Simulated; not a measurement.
Species: Md42+. Configuration: [Kr] 4d10 4f13. All-electron calculation, Dirac Kohn-Sham, BLYP, spin-unpolarised, spherical densities, finite nucleus; open shells fill j = l - 1/2 first; Fermi nuclear charge, rms radius 5.89 fm (estimated from 0.836 A^(1/3) + 0.57 fm). Program: a radial shooting solver on a logarithmic mesh with Libxc functionals.

Radial electron density D(r) = 4 pi r^2 rho(r):

```
   r/bohr * D(r) (the largest magnitude, 198, reaches the edge; | marks zero)
 0.001384 |               *
 0.001787 |                   *
 0.002309 |                         *
 0.002982 |                               *
 0.003852 |                                     *
 0.004976 |                                          *
 0.006428 |                                             *
 0.008303 |                                             *
  0.01073 |                                          *
  0.01385 |                                       *
   0.0179 |                                       *
  0.02312 |                                            *
  0.02986 |                                                   *
  0.03858 |                                                      *
  0.04983 |                                                 *
  0.06437 |                                            *
  0.08315 |                                                *
   0.1074 |                                                     *
   0.1387 |                                            *
   0.1792 |                                 *
   0.2315 |                                    *
   0.2991 |                                  *
   0.3863 |                 *
    0.499 |    *
   0.6446 |*
   0.8327 *
    1.076 *
```

D(r) has 4 maxima, at r = 0.00731, 0.0368, 0.104, 0.255 bohr, and minima at 0.0159, 0.0649, 0.188 bohr, inside which lie 2.14, 10.78, 30.73 electrons.

Time and hardware: the calculation behind this took 0.12 s of wall time on one thread (processor not recorded).
